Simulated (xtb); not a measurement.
Relaxation of TiBr4 (intended: SMILES [Br][Ti]([Br])([Br])[Br]; every atom displaced at random, sigma 0.10 A). Method: GFN2-xTB (xtb 6.7.1).

```bash
xtb start.xyz --gfn 2 --chrg 0 --uhf 0 --ohess vtight --cycles 600 --iterations 500
```

```xyz
5

Ti    -0.031025    -0.201416    -0.128896
Br    -0.060773     0.367469    -2.191639
Br     0.437331     1.964537     1.124116
Br    -2.009603    -0.678971     0.627236
Br     1.663970    -1.451528     0.569142
```

Output:

```
   -------------------------------------------------
          |                Calculation Setup                |
           -------------------------------------------------

          program call               : xtb start.xyz --gfn 2 --chrg 0 --uhf 0 --ohess vtight --cycles 600 --iterations 500
          coordinate file            : start.xyz


           -------------------------------------------------
          |                 G F N 2 - x T B                 |
           -------------------------------------------------

        Reference                      10.1021/acs.jctc.8b01176
      * Hamiltonian:
        H0-scaling (s, p, d)           1.850000    2.230000    2.230000
        zeta-weighting                 0.500000
      * Dispersion:
        s8                             2.700000
        a1                             0.520000
        a2                             5.000000
        s9                             5.000000
      * Repulsion:
        kExp                           1.500000    1.000000
        rExp                           1.000000
      * Coulomb:
        alpha                          2.000000
        third order                    shell-resolved
        anisotropic                    true
        a3                             3.000000
        a5                             4.000000
        cn-shift                       1.200000
        cn-exp                         4.000000
        max-rad                        5.000000


          ...................................................
          :                      SETUP                      :
          :.................................................:
          :  # basis functions                  50          :
          :  # atomic orbitals                  45          :
          :  # shells                           15          :
          :  # electrons                        32          :
          :  max. iterations                   500          :
          :  Hamiltonian                  GFN2-xTB          :
          :  restarted?                      false          :
          :  GBSA solvation                  false          :
          :  PC potential                    false          :
          :  electronic temp.          300.0000000     K    :
          :  accuracy                    1.0000000          :
          :  -> integral cutoff          0.2500000E+02      :
          :  -> integral neglect         0.1000000E-07      :
          :  -> SCF convergence          0.1000000E-05 Eh   :
          :  -> wf. convergence          0.1000000E-03 e    :
          :  Broyden damping             0.4000000          :
          :  net charge                          0          :
          :  unpaired electrons                  0          :
          ...................................................

 iter      E             dE          RMSdq      gap      omega  full diag
   1    -18.1855133 -0.181855E+02  0.783E+00    1.89       0.0  T
   2    -18.2222774 -0.367641E-01  0.644E+00    2.49       1.0  T
   3    -18.2508165 -0.285391E-01  0.386E+00    1.87       1.0  T
   4    -18.2475614  0.325506E-02  0.246E+00    2.09       1.0  T
   5    -18.2502866 -0.272517E-02  0.102E+00    1.70       1.0  T
   6    -18.2493901  0.896469E-03  0.103E+00    2.03       1.0  T
   7    -18.2518796 -0.248949E-02  0.142E-01    1.86       1.0  T
   8    -18.2518916 -0.119376E-04  0.728E-02    1.85       1.0  T
   9    -18.2519009 -0.928571E-05  0.274E-02    1.85       1.6  T
  10    -18.2519016 -0.717403E-06  0.162E-02    1.84       2.8  T
  11    -18.2519019 -0.362912E-06  0.824E-03    1.84       5.4  T
  12    -18.2519020 -0.420178E-07  0.243E-03    1.84      18.4  T
  13    -18.2519020  0.284841E-08  0.279E-03    1.84      16.0  T
  14    -18.2519020 -0.690954E-08  0.866E-04    1.84      51.6  T
  15    -18.2519020 -0.447926E-09  0.426E-04    1.84     105.0  T

   *** convergence criteria satisfied after 15 iterations ***

         #    Occupation            Energy/Eh            Energy/eV
      -------------------------------------------------------------
         1        2.0000           -0.9161002             -24.9284
       ...           ...                  ...                  ...
        10        2.0000           -0.4737155             -12.8905
        11        2.0000           -0.4721678             -12.8483
        12        2.0000           -0.4688343             -12.7576
        13        2.0000           -0.4654334             -12.6651
        14        2.0000           -0.4500032             -12.2452
        15        2.0000           -0.4380038             -11.9187
        16        2.0000           -0.4376760             -11.9098 (HOMO)
        17                         -0.3699370             -10.0665 (LUMO)
        18                         -0.3694178             -10.0524
        19                         -0.3551426              -9.6639
        20                         -0.3430612              -9.3352
[... the SCF cycles and orbitals above are for the distorted starting geometry; the optimisation is left out; what follows, from the end of the final orbital table on, is for the relaxed geometry ...]
        45                          1.6654934              45.3204
      -------------------------------------------------------------
                  HL-Gap            0.0778786 Eh            2.1192 eV
             Fermi-level           -0.4178219 Eh          -11.3695 eV

     #   Z          covCN         q      C6AA      α(0)
     1  22 Ti       3.135     0.838   105.131    25.038
     2  35 Br       0.793    -0.209   190.468    22.251
     3  35 Br       0.793    -0.209   190.468    22.251
     4  35 Br       0.793    -0.209   190.468    22.251
     5  35 Br       0.793    -0.209   190.468    22.251

 Mol. C6AA /au·bohr⁶  :       4182.089141
 Mol. C8AA /au·bohr⁸  :     294313.252801
 Mol. α(0) /au        :        114.040469


Wiberg/Mayer (AO) data.
largest (>0.10) Wiberg bond orders for each atom

 ---------------------------------------------------------------------------
     #   Z sym  total        # sym  WBO       # sym  WBO       # sym  WBO
 ---------------------------------------------------------------------------
     1  22 Ti   4.856 --     4 Br   1.214     2 Br   1.214     5 Br   1.214
                             3 Br   1.214
     2  35 Br   1.335 --     1 Ti   1.214
     3  35 Br   1.335 --     1 Ti   1.214
     4  35 Br   1.335 --     1 Ti   1.214
     5  35 Br   1.335 --     1 Ti   1.214
 ---------------------------------------------------------------------------

Topologies differ in total number of bonds
Writing topology from bond orders to xtbtopo.mol

molecular dipole:
                 x           y           z       tot (Debye)
 q only:       -0.000       0.000       0.000
   full:       -0.000      -0.000       0.000       0.000
molecular quadrupole (traceless):
                xx          xy          yy          xz          yz          zz
 q only:        0.000       0.000      -0.000       0.000       0.000       0.000
  q+dip:        0.000      -0.000      -0.000       0.000       0.000       0.000
   full:        0.000      -0.000      -0.000       0.000       0.000       0.000

           -------------------------------------------------
          |                Geometry Summary                 |
           -------------------------------------------------

      molecular mass/u    :      367.4808561
   center of mass at/Å    :       -0.0000200       0.0000181      -0.0000084
  moments of inertia/u·Å² :        0.1169368E+04   0.1169377E+04   0.1169385E+04
rotational constants/cm⁻¹ :        0.1441602E-01   0.1441590E-01   0.1441581E-01

 * 4 selected distances

     #   Z          #   Z                                           value/Å
     1  22 Ti       2  35 Br                                      2.3426638
     1  22 Ti       3  35 Br                                      2.3426636
     1  22 Ti       4  35 Br                                      2.3426617 (min)
     1  22 Ti       5  35 Br                                      2.3426649 (max)

 * 1 distinct bonds (by element types)

   Z      Z             #   av. dist./Å        max./Å        min./Å
  22 Ti  35 Br          4     2.3426635     2.3426649     2.3426617

           -------------------------------------------------
          |               Frequency Printout                |
           -------------------------------------------------
 projected vibrational frequencies (cm⁻¹)
eigval :       -0.00    -0.00    -0.00    -0.00     0.00     0.00
eigval :       66.34    66.34    73.29    73.31    73.31   208.01
eigval :      369.07   369.07   369.08
 reduced masses (amu)
   1: 77.58   2: 79.73   3: 77.91   4: 79.55   5: 76.07   6: 76.06   7: 79.90   8: 79.90
   9: 74.65  10: 74.65  11: 74.65  12: 79.90  13: 57.30  14: 57.30  15: 57.30
 IR intensities (km·mol⁻¹)
   1:  0.00   2:  0.00   3:  0.00   4:  0.00   5:  0.00   6:  0.00   7:  0.00   8:  0.00
   9: 14.67  10: 14.70  11: 14.72  12:  0.00  13: 64.19  14: 64.24  15: 64.29
 Raman intensities (Ä⁴*amu⁻¹)
   1:  0.00   2:  0.00   3:  0.00   4:  0.00   5:  0.00   6:  0.00   7:  0.00   8:  0.00
Molecule has the following symmetry elements: 4*(C3) 3*(C2) 3*(S4) 6*(sigma)
It seems to be the Td point group
   9:  0.00  10:  0.00  11:  0.00  12:  0.00  13:  0.00  14:  0.00  15:  0.00
 output can be read by thermo (or use thermo option).
 writing <g98.out> molden fake output.
 recommended (thermochemical) frequency scaling factor: 1.0
           -------------------------------------------------
          |             Thermodynamic Functions             |
           -------------------------------------------------

td  symmetry found (for desy threshold:  0.10E+00) used in thermo

          ...................................................
          :                      SETUP                      :
          :.................................................:
          :  # frequencies                           9      :
          :  # imaginary freq.                       0      :
          :  linear?                             false      :
          :  only rotor calc.                    false      :
          :  symmetry                               td      :
          :  rotational number                      12      :
          :  scaling factor                  1.0000000      :
          :  rotor cutoff                   50.0000000 cm⁻¹ :
          :  imag. cutoff                  -20.0000000 cm⁻¹ :
          :.................................................:

    mode    ω/cm⁻¹     T·S(HO)/kcal·mol⁻¹    T·S(FR)/kcal·mol⁻¹   T·S(vib)
   ------------------------------------------------------------------------
       1     66.34    -1.26987 ( 75.60%)    -0.97273 ( 24.40%)    -1.19737
       2     66.34    -1.26983 ( 75.61%)    -0.97271 ( 24.39%)    -1.19735
       3     73.29    -1.21135 ( 82.20%)    -0.94320 ( 17.80%)    -1.16361
       4     73.31    -1.21124 ( 82.21%)    -0.94314 ( 17.79%)    -1.16354
       5     73.31    -1.21120 ( 82.21%)    -0.94312 ( 17.79%)    -1.16352
       6    208.01    -0.61450 ( 99.67%)    -0.63421 (  0.33%)    -0.61456
   ------------------------------------------------------------------------

   temp. (K)  partition function   enthalpy   heat capacity  entropy
                                   cal/mol     cal/K/mol   cal/K/mol   J/K/mol
 298.15  VIB  0.138E+04             3472.464     15.277     25.053
         ROT  0.255E+06              888.752      2.981     27.717
         INT  0.352E+09             4361.216     18.258     52.770
         TR   0.682E+28             1481.254      4.968     43.578
         TOT                        5842.4702    23.2264    96.3477   403.1187

       T/K    H(0)-H(T)+PV         H(T)/Eh          T*S/Eh         G(T)/Eh
   ------------------------------------------------------------------------
    298.15    0.931057E-02    0.131102E-01    0.457779E-01   -0.326677E-01
   ------------------------------------------------------------------------

         :::::::::::::::::::::::::::::::::::::::::::::::::::::
         ::                  THERMODYNAMIC                  ::
         :::::::::::::::::::::::::::::::::::::::::::::::::::::
         :: total free energy         -18.226865097687 Eh   ::
         ::.................................................::
         :: total energy              -18.194197363791 Eh   ::
         :: zero point energy           0.003799594734 Eh   ::
         :: G(RRHO) w/o ZPVE           -0.036467328630 Eh   ::
         :: G(RRHO) contrib.           -0.032667733896 Eh   ::
         :::::::::::::::::::::::::::::::::::::::::::::::::::::

optimized geometry written to: xtbopt.xyz


           -------------------------------------------------
          | TOTAL ENERGY              -18.194197363791 Eh   |
          | TOTAL ENTHALPY            -18.181087200153 Eh   |
          | TOTAL FREE ENERGY         -18.226865097687 Eh   |
          | GRADIENT NORM               0.000001088122 Eh/α |
          | HOMO-LUMO GAP               2.119185199521 eV   |
           -------------------------------------------------
```

Outcome: the intended bonds are there; minimum. Bonds are judged by distance (1.2 times the sum of covalent radii, 1.32 for bridging hydrogen, 1.5 where pieces are held stiffly; atoms across a flat four-ring of two O, N, S or halogen bridges, and doubly bridged s-block atoms, are not joined).
